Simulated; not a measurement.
Cl V, configuration [Ne] 3s2 3p1 (the NIST ground configuration). All-electron calculation, scalar-relativistic Kohn-Sham, r2SCAN, spin-polarised, spherical densities, finite nucleus; open shells are filled with parallel spins first; meta-GGA in the generalised Kohn-Sham scheme; Fermi nuclear charge, rms radius 3.3654 fm. Program: a radial shooting solver on a logarithmic mesh with Libxc functionals.

Unscreened Slater integrals over Kohn-Sham orbitals (cm^-1). They are taken over the spin-up orbitals. Empty in this configuration: 3d.

integral    value
F0(3p,3p)  136740
F2(3p,3p)   70452
F0(3p,3s)  140860
G1(3p,3s)   95031
F0(3p,2p)  183610
F2(3p,2p)   35416
G0(3p,2p)   14542
G2(3p,2p)   14712
F0(3p,2s)  180990
G1(3p,2s)   11194
F0(3p,3d)  129780
F2(3p,3d)   65458
G1(3p,3d)   81414
G3(3p,3d)   50559
F0(3s,3s)  145470
F0(3s,2p)  191510
G1(3s,2p)   15609
F0(3s,2s)  189530
G0(3s,2s)   12490
F0(3s,3d)  133520
G2(3s,3d)   63606
F0(2p,2p)  497880
F2(2p,2p)  231440
F0(2p,2s)  469560
G1(2p,2s)  277440
F0(2p,3d)  164250
F2(2p,3d)   28458
G1(2p,3d)   18876
G3(2p,3d)   10626
F0(2s,2s)  450890
F0(2s,3d)  163990
G2(2s,3d)   15684
F0(3d,3d)  124270
F2(3d,3d)   62555
F4(3d,3d)   40110

Derived for the open shells (J is the average intra-shell exchange parameter used in DFT+U). 3p: J = F2/5 = 14090 cm^-1.

Time and hardware: the calculation behind this needed 0.13 s of wall time on one thread (processor not recorded).
